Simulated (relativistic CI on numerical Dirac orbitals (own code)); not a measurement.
Lr¹⁷⁺: q coefficients and field-shift factors

Calculated at this level of theory: Dirac-Coulomb-Breit CI, orbitals from a KLI potential per configuration, derivatives by finite differences, unscaled Slater integrals, QED left out (own radial code, finite nucleus).

Configuration list (outside the closed core [Xe] 4f14 5d10 6s2): 5f6, 5f5.7s, 5f4.7s2. The list is cut by size and lacks configurations that can hold low levels.

With x = (α/α₀)² − 1 an excitation energy changes as ω = ω₀ + qx; K = 2q/ω₀ is the relative enhancement. Terms are leading LS components, so labels can repeat. The field-shift factor is F = δν/δ⟨r²⟩ for the transition from the lowest level.

Lowest level 5f6 5D_0.

| Level | ω₀ (cm⁻¹) | q (cm⁻¹) | F (GHz/fm²) |
| --- | --- | --- | --- |
| 5f6 7F_1 | 13583.5 | 21460 | 12.9 |
| 5f6 7F_2 | 23952.6 | 33560 | 20.5 |
| 5f6 7F_3 | 31385.1 | 39170 | 24.3 |
| 5f6 7F_4 | 36972.4 | 41870 | 26.3 |
| 5f6 5G_6 | 39035.0 | 26500 | 18.4 |
| 5f6 7F_0 | 39257.1 | 37200 | 24 |
| 5f6 7F_5 | 40615.0 | 41140 | 26.3 |
| 5f6 5L_6 | 51704.0 | 37230 | 25.5 |
| 5f6 7F_1 | 52862.6 | 44370 | 29.3 |
| 5f6 3F_2 | 57173.4 | 26310 | 20.2 |
| 5f6 3G_3 | 60077.8 | 29190 | 22 |
| 5f6 3I_5 | 63467.7 | 36460 | 26.3 |
| 5f6 5L_7 | 63573.0 | 38420 | 27.4 |
| 5f6 5H_4 | 63867.8 | 32820 | 24.4 |
| 5f6 5D_2 | 64039.8 | 46360 | 31.6 |
| 5f6 5L_6 | 69939.1 | 50040 | 34.2 |
| 5f6 5D_3 | 71064.7 | 42780 | 30.4 |
| 5f6 5L_8 | 71360.1 | 42780 | 30.6 |
| 5f6 3M_10 | 72281.0 | 38890 | 28.7 |
| 5f6 5G_4 | 72602.6 | 39870 | 29.1 |
| 5f6 5G_5 | 73031.9 | 32840 | 25.4 |
| 5f6 5G_2 | 74917.1 | 39260 | 29 |
| 5f6 5L_9 | 76060.1 | 45730 | 32.7 |

At this charge energies of transitions that change n are usually good to better than 1 %, and those within a shell (Δn = 0) to a few per cent. Terms inside the open d or f shell come out 10 to 20 % too wide with unscaled integrals.

(1) Which transition from the lowest level has the largest |K|?

## Answers

(1) 5f6 7F_1 at 13583.5 cm⁻¹, K = 3.16.
